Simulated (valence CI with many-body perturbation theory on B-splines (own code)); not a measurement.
**Sg3+: electric-dipole lines**

Level of theory: configuration interaction combined with many-body perturbation theory (CI+MBPT): three valence electrons over a frozen Dirac-Fock core [Rn] 5f14, a basis of 7 s, 7 p, 8 d, 6 f, 4 g, 1 h functions for each j, with the one-electron correlation potential Σ1, the two-electron term Σ2, the three-electron term Σ3, Breit, model QED; selected CI, second order for the rest (own B-spline code, finite nucleus).

No measured spectrum was set against this ion. As an estimate, terms of the open shell hold to 2 to 4 % of their energy, and close levels can change places; different configurations can be misplaced against each other by 1,000 to 8,000 cm⁻¹. The list stops below the first excitations out of the core.

Lines 151 to 200 of 600 in falling wavelength, among levels below 170239 cm⁻¹, chosen from the strongest by gf and those to the six lowest levels. Wavelengths and rates use the calculated energies, so an error of 2000 cm⁻¹ moves a line at 1507 Å by 3 % and its rate by three times that or more. Electric multipoles are in the length gauge, E1 and E2 with the static RPA response of the core. Weak lines are less certain than strong ones. Lines between different terms over intervals too small for the method are left out, as are lines whose strength nearly cancels. Where a level lies close to another of its J and parity, the split of strength between their lines is uncertain. The highest levels of a list are the least certain.

Levels are named by their leading jj configuration (3d3/2^4 stands for four electrons in 3d with j = 3/2), which in mixed levels can hold well under half, so a name can repeat and another be missing. Letters in brackets count levels of one name in rising energy.

```csv
λ vac (Å),Upper,Lower,A (s⁻¹),S (a.u.)
1507,(6d5/2 7p1/2^2) J=5/2,(6d3/2^2 7p3/2) J=3/2 [a],2.40e+08,2.43e+00
1505,(6d3/2 6d5/2 7p3/2) J=3/2 [a],(6d5/2^2 7s) J=3/2,2.44e+08,1.64e+00
1504,(6d3/2 6d5/2 7p1/2) J=3/2 [a],(6d3/2^2 6d5/2) J=1/2,2.09e+08,1.40e+00
1503,(6d3/2 6d5/2 7p1/2) J=3/2 [b],(6d3/2 6d5/2 7s) J=5/2 [a],1.42e+08,9.53e-01
1500,(6d3/2 7p1/2^2) J=3/2,(6d3/2 6d5/2 7p1/2) J=5/2 [b],2.82e+08,1.88e+00
1499,(6d3/2 6d5/2 7p1/2) J=9/2,(6d3/2^2 6d5/2) J=9/2,4.78e+08,7.94e+00
1498,(6d5/2^2 7p1/2) J=5/2,(6d3/2 6d5/2^2) J=7/2 [b],2.78e+08,2.76e+00
1490,(6d5/2^2 7p3/2) J=1/2,(6d5/2^2 7s) J=1/2,2.75e+08,8.98e-01
1490,(6d3/2 6d5/2 7p1/2) J=3/2 [a],(6d3/2^2 6d5/2) J=3/2,4.58e+07,2.99e-01
1486,(6d3/2 7s 7p1/2) J=3/2 [a],(6d3/2^2 7s) J=3/2,5.53e+08,3.58e+00
1484,(6d5/2 7p1/2^2) J=5/2,(6d5/2 7s 7p1/2) J=7/2,5.96e+08,5.77e+00
1483,(6d5/2^2 7p1/2) J=3/2,(6d3/2 6d5/2^2) J=3/2 [a],1.84e+08,1.18e+00
1481,(6d3/2 6d5/2 7p3/2) J=9/2 [b],(6d5/2^2 7s) J=7/2,1.51e+08,2.42e+00
1479,(6d3/2 6d5/2 7p1/2) J=5/2 [a],(6d3/2^2 7s) J=5/2,2.02e+08,1.94e+00
1478,(6d3/2^2 7d5/2) J=9/2,(6d5/2 7s 7p1/2) J=7/2,2.26e+08,3.60e+00
1476,(6d3/2 6d5/2 7p1/2) J=7/2 [b],(6d3/2^2 6d5/2) J=9/2,1.16e+08,1.47e+00
1473,(6d3/2 6d5/2 7p1/2) J=7/2 [a],(6d3/2^2 7s) J=5/2,2.65e+08,3.34e+00
1470,(6d3/2 7s 7p1/2) J=1/2,(6d3/2^2 6d5/2) J=1/2,3.53e+08,1.11e+00
1469,(6d3/2 7p1/2^2) J=3/2,(6d3/2 6d5/2 7p1/2) J=5/2 [a],5.67e+08,3.55e+00
1463,(6d3/2^2 7p3/2) J=7/2 [a],(6d3/2 6d5/2^2) J=5/2 [a],8.92e+07,1.10e+00
1456,(6d3/2 6d5/2 7p3/2) J=3/2 [c],(6d3/2 6d5/2 7s) J=1/2,2.17e+08,1.32e+00
1455,(6d3/2^2 7p3/2) J=5/2 [a],(6d3/2 6d5/2 7s) J=3/2,8.57e+07,7.82e-01
1454,(6d5/2 7s 7p1/2) J=7/2,(6d3/2 6d5/2 7s) J=9/2,4.43e+08,5.38e+00
1454,(6d5/2^2 7p1/2) J=5/2,(6d5/2^2 7s) J=3/2,1.38e+08,1.25e+00
1449,(6d3/2 6d5/2 7p1/2) J=5/2 [b],(6d3/2^2 7s) J=5/2,1.57e+08,1.41e+00
1440,(6d3/2 6d5/2 7p1/2) J=3/2 [a],(6d3/2^2 6d5/2) J=5/2,5.30e+07,3.13e-01
1440,(6d3/2 7s 7p1/2) J=3/2 [b],(6d3/2^2 6d5/2) J=3/2,3.62e+07,2.14e-01
1440,(6d3/2 6d5/2 7p1/2) J=5/2 [c],(6d3/2^2 6d5/2) J=7/2,2.26e+08,2.00e+00
1438,(6d3/2 6d5/2 7p1/2) J=7/2 [b],(6d3/2^2 6d5/2) J=7/2,3.20e+08,3.75e+00
1438,(6d5/2 7p1/2^2) J=5/2,(6d5/2 7s 7p1/2) J=5/2,4.09e+08,3.60e+00
1435,(6d3/2 6d5/2 7p1/2) J=5/2 [a],(6d3/2^2 7s) J=3/2,7.43e+06,6.50e-02
1434,(6d5/2^2 7p3/2) J=7/2 [b],(6d5/2^3) J=5/2,7.42e+07,8.63e-01
1434,(6d3/2 7s 8s) J=3/2,(6d3/2^2 7p3/2) J=1/2,1.59e+08,9.27e-01
1430,(6d5/2^2 7p1/2) J=9/2,(6d3/2 6d5/2^2) J=9/2,2.02e+08,2.92e+00
1429,(6d3/2 6d5/2 8s) J=5/2 [b],(6d3/2^2 7p3/2) J=5/2 [b],1.81e+08,1.57e+00
1427,(6d3/2 6d5/2 7p1/2) J=1/2,(6d3/2^2 6d5/2) J=1/2,1.18e+08,3.39e-01
1422,(6d3/2^2 7p3/2) J=7/2 [a],(6d3/2 6d5/2 7s) J=5/2 [b],8.09e+07,9.18e-01
1420,(6d3/2 7p1/2^2) J=3/2,(6d3/2 7s 7p1/2) J=3/2 [a],1.72e+08,9.70e-01
1414,(6d3/2 6d5/2 7p1/2) J=1/2,(6d3/2^2 6d5/2) J=3/2,5.57e+08,1.56e+00
1413,(6d3/2^2 7p3/2) J=7/2 [b],(6d3/2 6d5/2^2) J=9/2,1.78e+08,1.98e+00
1410,(6d3/2^2 7p3/2) J=5/2 [b],(6d3/2 6d5/2 7s) J=5/2 [b],1.44e+08,1.20e+00
1408,(6d5/2^2 7p1/2) J=3/2,(6d3/2 6d5/2^2) J=1/2,3.09e+08,1.70e+00
1407,(6d3/2 6d5/2 7p1/2) J=5/2 [b],(6d3/2^2 7s) J=3/2,8.03e+06,6.62e-02
1404,(6d3/2^2 7p3/2) J=7/2 [a],(6d3/2 6d5/2 7s) J=9/2,8.15e+07,8.90e-01
1403,(6d5/2 7s 7p1/2) J=5/2,(6d3/2 6d5/2 7s) J=5/2 [a],2.91e+08,2.37e+00
1403,(6d5/2^2 7p1/2) J=3/2,(6d3/2 6d5/2 7s) J=5/2 [b],1.69e+08,9.20e-01
1402,(6d3/2 6d5/2 7p3/2) J=9/2 [b],(6d5/2^3) J=9/2,1.16e+08,1.58e+00
1402,(6d3/2^2 7p1/2) J=1/2,(6d3/2^3) J=3/2,4.09e+08,1.11e+00
1401,(6d5/2^2 7p3/2) J=1/2,(6d3/2 6d5/2^2) J=3/2 [c],2.43e+08,6.59e-01
1397,(6d3/2 6d5/2 7p1/2) J=5/2 [c],(6d3/2^2 6d5/2) J=3/2,4.90e+07,3.95e-01
```

Cost: the run behind this needed 2.6 min of wall time on one thread of Arm Neoverse V1. The host was shared with other jobs.
